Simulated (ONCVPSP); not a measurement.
beryllium ONCV: all-electron and pseudo phase curves

* Element: Be (Z = 4)
* Generator: ONCVPSP 4.0.1
* Type: optimised norm-conserving Vanderbilt (ONCV)
* Functional: BLYP
* Relativity: scalar-relativistic
* Frozen core: [He]
* Valence charge: 2
* Reference configuration: 2s2
* Partial waves: 2s: rc 1.70 bohr, ncon 5, nbas 8, qcut 3 1/bohr, 2 projectors, debl 3.8 Ha; p scattering state at 0.16 Ha: rc 1.80 bohr, ncon 4, nbas 9, qcut 4.7 1/bohr, 1 projector
* Local potential: polynomial inside 1.05 bohr (lpopt 5, dvloc0 0 Ha)
* Core correction: polynomial model core, fcfact 0.3

In the p channel the program set the typed energies aside and used 0.050 Ha.

The phase is arctan(r·R′/R) of the radial function R(r), unwrapped; energies in Ha, scanned from -2 to 5 Ha. A pole is an energy at which the radial function vanishes at the test radius. The pseudo phase is shifted by a multiple of π to meet the all-electron one at the reference energy, and phase errors are pseudo minus all-electron; the curves can meet again beyond the range given. Levels narrower than the energy grid can be missing from the lists of poles.

Problem. For each channel, where are the poles, and over which energies does the pseudopotential scatter like the atom?

Solution.

```
channel  radius (bohr)  reference energy (Ha)  poles, all-electron  poles, pseudo  unbroken range about the reference energy with phases within 0.05 rad  phase error 1 Ha above the reference energy (rad)
      s           1.73                  -0.20                 1.98           1.97                                                              below 4.5                                             -0.002
      p           1.82                   0.05                 1.22           1.26                                                              below 2.1                                             +0.007
```

Phases in the s channel:

```json
{"E (Ha)": "-1.98", "all-electron": "1.080", "pseudo": "1.075"}
{"E (Ha)": "-1.80", "all-electron": "1.035", "pseudo": "1.030"}
{"E (Ha)": "-1.62", "all-electron": "0.980", "pseudo": "0.974"}
{"E (Ha)": "-1.44", "all-electron": "0.909", "pseudo": "0.904"}
{"E (Ha)": "-1.26", "all-electron": "0.816", "pseudo": "0.812"}
{"E (Ha)": "-1.08", "all-electron": "0.693", "pseudo": "0.689"}
{"E (Ha)": "-0.90", "all-electron": "0.526", "pseudo": "0.522"}
{"E (Ha)": "-0.72", "all-electron": "0.300", "pseudo": "0.297"}
{"E (Ha)": "-0.54", "all-electron": "0.014", "pseudo": "0.013"}
{"E (Ha)": "-0.36", "all-electron": "-0.301", "pseudo": "-0.302"}
{"E (Ha)": "-0.18", "all-electron": "-0.592", "pseudo": "-0.592"}
{"E (Ha)": "0.00", "all-electron": "-0.825", "pseudo": "-0.825"}
{"E (Ha)": "0.18", "all-electron": "-0.998", "pseudo": "-0.998"}
{"E (Ha)": "0.36", "all-electron": "-1.126", "pseudo": "-1.127"}
{"E (Ha)": "0.54", "all-electron": "-1.222", "pseudo": "-1.224"}
{"E (Ha)": "0.72", "all-electron": "-1.297", "pseudo": "-1.299"}
{"E (Ha)": "0.90", "all-electron": "-1.357", "pseudo": "-1.359"}
{"E (Ha)": "1.08", "all-electron": "-1.406", "pseudo": "-1.408"}
{"E (Ha)": "1.26", "all-electron": "-1.447", "pseudo": "-1.449"}
{"E (Ha)": "1.44", "all-electron": "-1.483", "pseudo": "-1.485"}
{"E (Ha)": "1.62", "all-electron": "-1.515", "pseudo": "-1.517"}
{"E (Ha)": "1.80", "all-electron": "-1.544", "pseudo": "-1.546"}
{"E (Ha)": "1.98", "all-electron": "-1.571", "pseudo": "-1.572"}
{"E (Ha)": "2.16", "all-electron": "-1.596", "pseudo": "-1.598"}
{"E (Ha)": "2.34", "all-electron": "-1.622", "pseudo": "-1.623"}
{"E (Ha)": "2.52", "all-electron": "-1.647", "pseudo": "-1.648"}
{"E (Ha)": "2.70", "all-electron": "-1.673", "pseudo": "-1.674"}
{"E (Ha)": "2.88", "all-electron": "-1.700", "pseudo": "-1.702"}
{"E (Ha)": "3.06", "all-electron": "-1.730", "pseudo": "-1.731"}
{"E (Ha)": "3.24", "all-electron": "-1.764", "pseudo": "-1.764"}
{"E (Ha)": "3.42", "all-electron": "-1.803", "pseudo": "-1.803"}
{"E (Ha)": "3.60", "all-electron": "-1.850", "pseudo": "-1.850"}
{"E (Ha)": "3.78", "all-electron": "-1.908", "pseudo": "-1.908"}
{"E (Ha)": "3.96", "all-electron": "-1.984", "pseudo": "-1.985"}
{"E (Ha)": "4.14", "all-electron": "-2.088", "pseudo": "-2.093"}
{"E (Ha)": "4.32", "all-electron": "-2.239", "pseudo": "-2.253"}
{"E (Ha)": "4.50", "all-electron": "-2.467", "pseudo": "-2.506"}
{"E (Ha)": "4.68", "all-electron": "-2.809", "pseudo": "-2.895"}
{"E (Ha)": "4.86", "all-electron": "-3.242", "pseudo": "-3.375"}
```

The ONCVPSP run behind this took 1.5 s (wall time) on one thread (processor not recorded).
